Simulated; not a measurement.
Reactions of C$_{8}$H$_{18}$, SMILES `CCC(C)(CC)CC`.

Calculated with an electronic-structure code (gas phase, PBE0-D4/def2-TZVP geometries, no zero-point term in ΔE). CCSD(T)/CBS is the MP2 limit (def2-TZVPP, def2-QZVPP) plus CCSD(T) − MP2 in def2-TZVPP, frozen cores. This one scheme is used for every species. Functionals use def2-TZVPP. B3LYP here is the variant with VWN-RPA as its local correlation; programs differ in this. Elements past krypton have def2 core potentials. For Br, Ge, In, Mg outer-core shells are correlated without core-valence functions, which leaves a few kJ/mol of doubt a bond. Scalar relativity is left out up to krypton. Each species was taken in one conformer, which may not be the lowest.

```csv
reaction,CCSD(T)/CBS(def2) (eV)
`CCC(C)(CC)CC` + `C[O][Mg][OH]` → `C[O][Mg][O]C` + `CCC(CC)CC`,0.69
`CCC(C)(CC)CC` + `N[SiH](F)Br` → `CN[SiH](F)Br` + `CCC(C)(C)CC`,?
`CCC(C)(CC)CC` + `N=C(O)F` → `C/N=C(/O)F` + `CCC(CC)CC`,0.38
`CCC(C)(CC)CC` + `C[NH][InH2]` → `CC[N](C)[InH2]` + `CCC(C)CC`,0.24
`CCC(C)(CC)CC` + `O[SiH2][O][GeH3]` → `CO[SiH2][O][GeH3]` + `CCC(C)(C)CC`,0.58
`CCC(C)(CC)CC` + `[OH][AlH2]` → `CC[O][AlH2]` + `CCC(C)CC`,?
`CCC(C)(CC)CC` + `C[SiH](O)P` → `C[Si](C)(O)P` + `CCC(C)(C)CC`,-0.52
`CCC(C)(CC)CC` + `[CH3][In]([OH])[Cl]` → `CC[O][In]([CH3])[Cl]` + `CCC(C)CC`,0.45
`CCC(C)(CC)CC` + `O[SiH3]` → `CCO[SiH3]` + `CCC(C)CC`,0.50
`CCC(C)(CC)CC` + `CC(C)CC(C)C` → `CC(C)CC(C)(C)C` + `CCC(C)(C)CC`,?
```

**Question.** Fill in the missing values. (Best estimate.)

**Answer.** The calculation gave: `CCC(C)(CC)CC` + `N[SiH](F)Br` → `CN[SiH](F)Br` + `CCC(C)(C)CC`: +0.35 eV; `CCC(C)(CC)CC` + `[OH][AlH2]` → `CC[O][AlH2]` + `CCC(C)CC`: +0.56 eV; `CCC(C)(CC)CC` + `CC(C)CC(C)C` → `CC(C)CC(C)(C)C` + `CCC(C)(C)CC`: -0.01 eV.

Largest T1 diagnostic: 0.016, for `C[NH][InH2]`.

Wall times of runs on species here (5 to 26 atoms): PBE0-D4/def2-TZVPP single point (24 runs), 0.7 to 10 s each on 2 to 8 threads, plus one NVIDIA H100 GPU for 8 of the runs; PBE0-D4/def2-TZVP vibrational analysis (14 runs), 22 s to 3.8 min each on 2 to 8 threads. They ran on various AMD EPYC, Arm Neoverse and Intel Xeon processors (where recorded). Some hosts and some GPUs were shared with other jobs. The program was a development build.
